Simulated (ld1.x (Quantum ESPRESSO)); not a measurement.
**Pseudopotential generation for Re (Z = 75): PAW, PW91, scalar-relativistic.**

* Element: Re (Z = 75)
* Generator: ld1.x (Quantum ESPRESSO) 7.5
* Type: PAW
* Functional: PW91
* Relativity: scalar-relativistic
* Frozen core: [Xe]
* Valence charge: 21
* Reference configuration: 4f14 5d5 6s1 6p0 (charge +1)
* Partial waves: 6s (bound): rcut 0.90, rcutus 1.25 bohr; 6s channel at -0.6 Ry: rcut 0.90, rcutus 1.25 bohr; 6p (bound, empty): rcut 3.60, rcutus 3.80 bohr; 6p channel at 0.15 Ry: rcut 3.60, rcutus 3.80 bohr; 5d (bound): rcut 2.60, rcutus 2.90 bohr; 5d channel at 0.1 Ry: rcut 2.60, rcutus 2.90 bohr; 4f (bound): rcut 0.90, rcutus 1.00 bohr; 4f channel at 1.2 Ry: rcut 0.90, rcutus 1.00 bohr
* Local potential: all-electron potential smoothed inside 0.90 bohr (lloc = -2)
* Core correction: Bessel-smoothed model core, default radius (core density twice the valence density)
* Augmentation charge: BG, radius 0.75 bohr

Task: Does this generation succeed?

Result: No. ld1.x (Quantum ESPRESSO) 7.5 stopped with "run_pseudo: Errors in PS-KS equation": the pseudo-atom solver did not find the valence states with the expected number of nodes, which is the usual sign of a ghost state. Before that it printed "Warning: n=1, l=0 expected 0 nodes, found 1".

Run time: the run behind this lasted 0.85 s of wall time on one thread (processor not recorded).
